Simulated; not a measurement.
`C[S][Al]([S]C)[S]C` and `C[S][Ga]([S]C)[S]C` differ in one element.

PBE0-D4/def2-TZVP geometries, multiplicity 1. Each molecule was computed in one conformer, which needn't be the lowest.

Scalar relativity is left out up to krypton.

| property | `C[S][Al]([S]C)[S]C` |
| --- | --- |
| size of the dipole moment (PBE/def2-TZVPP) / D | 0.00 |
| ideal-gas entropy at 298 K and 1 bar (rigid rotor, harmonic PBE0-D4/def2-TZVP) / J/(mol·K) | 490 |
| HOMO–LUMO gap (ωB97M-V/def2-TZVPP) / eV | 10.36 |
| LUMO energy (PBE/def2-TZVPP) / eV | -1.15 |
| HOMO energy (ωB97M-V/def2-TZVPP) / eV | -9.13 |
| LUMO energy (ωB97M-V/def2-TZVPP) / eV | 1.23 |

Task: Give the same properties after the change, and the shifts. (Estimate.)

Result: the program gave:
| property | `C[S][Ga]([S]C)[S]C` | shift |
| --- | --- | --- |
| size of the dipole moment (PBE/def2-TZVPP) / D | 0.01 | 0.01 |
| ideal-gas entropy at 298 K and 1 bar (rigid rotor, harmonic PBE0-D4/def2-TZVP) / J/(mol·K) | 487 | -3 |
| HOMO–LUMO gap (ωB97M-V/def2-TZVPP) / eV | 10.15 | -0.21 |
| LUMO energy (PBE/def2-TZVPP) / eV | -1.32 | -0.17 |
| HOMO energy (ωB97M-V/def2-TZVPP) / eV | -9.07 | 0.06 |
| LUMO energy (ωB97M-V/def2-TZVPP) / eV | 1.08 | -0.15 |

With PBE0 the HOMO rises by 0.06 eV and the LUMO falls by 0.17 eV, so the gap narrows by about 0.23 eV. PBE moves the HOMO by 0.07 eV and ωB97M-V by 0.06 eV. Modes under 60 cm⁻¹, often nearly free rotors, make the harmonic entropy too high.

Positive LUMOs are unbound, so they and the gaps depend on the basis.

Wall-clock times of runs on species here (16 atoms): B97M-V/def2-TZVPP single point (2 runs), 7 to 8 s each; PBE0-D4/def2-TZVPP single point (2 runs), 6.5 to 8.5 s each; wB97M-V/def2-TZVPP single point (2 runs), 5.5 to 11 s each; PBE0-D4/def2-TZVP relaxation (2 runs), 41 to 84 s each; PBE0-D4/def2-TZVP vibrational analysis (2 runs), 2.4 to 3.3 min each. They ran on one NVIDIA H100 GPU, with 2 threads of AMD EPYC 7R13. The hosts and some GPUs were shared with other jobs. The program was a development build.
